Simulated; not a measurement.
A set of 12 reactions (substitution), with CCSD(T)/CBS values in kJ/mol:

```csv
reaction,ΔE
`SCBCl` + `[OH][SnH3]` → `SC[O][SnH3]` + `BCl`,74.6
`SCBCl` + H–F → `FCBCl` + H₂S,50.6
`C=C(F)NC` + NH₃ → `C=C(N)NC` + H–F,-26.8
`C[Se]BCF` + `[OH][AlH][OH]` → `[OH][AlH][O]CF` + `B[Se]C`,33.6
`COCCOC=O` + `CCO` → `CCOC=O` + `COCCO`,-12.7
`N=C(N)BF` + `[SiH3][SeH]` → `N=C(N)[Se][SiH3]` + `BF`,40.4
`CC(=O)C(F)F` + `CC=N` → `C/C=N/C(C)=O` + `FCF`,-27.0
`C[S][Ga]([CH3])[F]` + `CC(N)O` → `CNC(C)O` + `[CH3][Ga]([F])[SH]`,13.8
`CC1[CH2][AlH][SiH2]1` + `[OH][K]` → `C[O][K]` + `[CH2]1C[SiH2][AlH]1`,57.0
`FC(F)C1CO1` + `OC(F)CF` → `FCC(F)OC(F)F` + `C1CO1`,19.4
`FC(F)C1CO1` + H₂Se → `[SeH]C1CO1` + `FCF`,32.6
`COB(Cl)Cl` + `N[SiH](O)O` → `CN[SiH](O)O` + `OB(Cl)Cl`,-10.9
```

Computed with an electronic-structure code on PBE0-D4/def2-TZVP structures; ΔE is electronic, products minus reactants. CBS: MP2 limit from def2 TZ/QZ plus the TZ coupled-cluster correction, frozen cores. This one scheme is used for every species. DFT in def2-TZVPP. B3LYP here is the variant with VWN-RPA as its local correlation; programs differ in this. def2 core potentials past Kr. For Ga, K, Se, Sn outer-core shells are correlated without core-valence functions, which leaves a few kJ/mol of doubt a bond. Scalar relativity is left out up to krypton. One conformer a species, not always the lowest.

(1) Give the mean, mean absolute and largest difference (level minus CCSD(T)/CBS, kJ/mol) for: PBE-D4, r2SCAN-D4, B3LYP-D4, ωB97X-V, B2PLYP, B3LYP, HF/def2-TZVPP, MP2/def2-TZVPP, SCS-MP2/def2-TZVPP, HF/def2-QZVPP, MP2/def2-QZVPP, SCS-MP2/def2-QZVPP, HF/CBS(def2), MP2/CBS(def2). (Best estimate.)

The largest T1 diagnostic in the set is 0.015, for `C/C=N/C(C)=O` (customary mark 0.02).

CCSD(T)/CBS is a level of theory with its own doubt, and the functionals carry their triple-zeta basis error, so these figures describe this set and don't rank the functionals.

Results:

(1) The calculation gave: 
| level | mean | mean absolute | largest |
| --- | --- | --- | --- |
| PBE-D4 | -3.0 | 5.0 | -12.8 |
| r2SCAN-D4 | -2.6 | 5.3 | -14.6 |
| B3LYP-D4 | -3.8 | 6.0 | -16.3 |
| ωB97X-V | -2.3 | 5.4 | -15.2 |
| B2PLYP | -2.7 | 4.8 | -13.4 |
| B3LYP | -3.2 | 7.6 | -23.2 |
| HF/def2-TZVPP | -5.0 | 11.7 | -25.4 |
| MP2/def2-TZVPP | -1.7 | 3.5 | -10.5 |
| SCS-MP2/def2-TZVPP | -2.7 | 3.2 | -6.5 |
| HF/def2-QZVPP | -4.8 | 11.7 | -25.2 |
| MP2/def2-QZVPP | -0.4 | 4.7 | 10.1 |
| SCS-MP2/def2-QZVPP | -1.4 | 1.7 | -5.5 |
| HF/CBS(def2) | -4.8 | 11.7 | -25.2 |
| MP2/CBS(def2) | 0.4 | 5.7 | 12.5 |

Wall-clock times of runs on species here (2 to 15 atoms): PBE-D4/def2-TZVPP single point (44 runs), 0.2 to 11 s each on 2 to 4 threads, plus one NVIDIA H100 GPU for 2 of the runs; r2SCAN-D4/def2-TZVPP single point (44 runs), 0.45 to 17 s each on 2 to 4 threads, plus one NVIDIA H100 GPU for 2 of the runs; PBE0-D4/def2-TZVP relaxation (44 runs), 0.6 s to 3.5 min each on 2 to 4 threads, plus one NVIDIA H100 GPU for 3 of the runs; PBE0-D4/def2-TZVP vibrational analysis (33 runs), 1.2 s to 5.8 min each on 2 to 4 threads. They ran on various AMD EPYC, Arm Neoverse and Intel Xeon processors (where recorded). Some hosts and some GPUs were shared, so the times are rough. The program was a development build.
